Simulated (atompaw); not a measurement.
**PBE PAW (atompaw) dataset for astatine (At), scalar-relativistic all-electron reference.**

The input file (atompaw 4.2.0.5):

```
At 85
GGA-PBE scalarrelativistic loggrid 2001 logderivrange -5 5 251
6 6 5 4 0 0
6 1 5
0 0 0
c
c
c
c
c
v
c
c
c
c
v
c
c
v
c
2
1.85 1.35 1.50 1.45
y
-0.5
n
y
3.85
n
y
-0.95
n
custom rrkj gramschmidtortho besselshape
3 0 troulliermartins
1.45
1.45
1.85
1.85
1.15
1.85
PWSCFOUT
UPFDX 0.0125d0 UPFXMIN -7.d0 UPFZMESH 85.d0
END
```

Command:

```bash
atompaw < At.input > At.log
```

Output (summary file):

```
[... start of the log left out ...]
   Valence                  :     -984.38518540997006

 PAW parameters:
       lmax =            2
         rc =    1.8612570798723551
        irc =         1456
   rc_shape =    1.3550200336242542
    rc_vloc =    1.5027977139496966
    rc_core =    1.4518295060449935
   Vloc: Norm-conserving Troullier-Martins with l= 3;e=   0.0000E+00
   Projector type: RRKJ pseudization + Gram-Schmidt ortho.
   Bessel compensation charge shape zeroed at   1.3550E+00

 Number of basis functions     6
 No.   n  nodes  l      Energy         Cp coeff         Occ
  1    6    5    0   -0.1423979E+01  0.1000000E+01  0.2000000E+01
  2  999    6    0   -0.5000000E+00  0.7984239E+00  0.0000000E+00
  3    6    4    1   -0.4900264E+00  0.1000000E+01  0.5000000E+01
  4  999    5    1    0.3850000E+01  0.6687961E-01  0.0000000E+00
  5    5    2    2   -0.2912290E+01  0.1000000E+01  0.1000000E+02
  6  999    3    2   -0.9500000E+00 -0.9612543E+00  0.0000000E+00

 Eigenvalues of overlap operator (in the basis of projectors):
    1       -2.29338474E-01
    2       -5.04540881E-03
    3        5.48574915E-01
    4        8.27594251E+00
    5        1.08519885E+01
    6        1.16020446E+01

The overlap operator has at least one negative eigenvalue!
It might be not positive definite...
Program is stopping.
This probably means that your projectors are too similar
or that your PAW basis is incomplete.
Advice: try to change your input parameters (f.i. : reference energies).
```

The run stopped because the overlap operator built from these waves and projectors is not positive definite.

The run took about 6.1 s on one core of a shared server CPU.
